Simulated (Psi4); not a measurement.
A dimer, ClF ··· Br- (SMILES FCl and [Br-]) (charge -1); the first 2 atoms form monomer A.

```
3

F      0.8205     0.0000     0.0000
Cl    -0.8205     0.0000     0.0000
Br    -5.5905     0.0000     0.0025
```

**Question.** What interaction energy does SAPT0/jun-cc-pVDZ, frozen core in Psi4 give, and which attractive term is the largest?

**Answer.** Total -5.42 kcal/mol: electrostatics -4.68, exchange 0.19, induction -0.76, dispersion -0.17. The most attractive term is electrostatics.
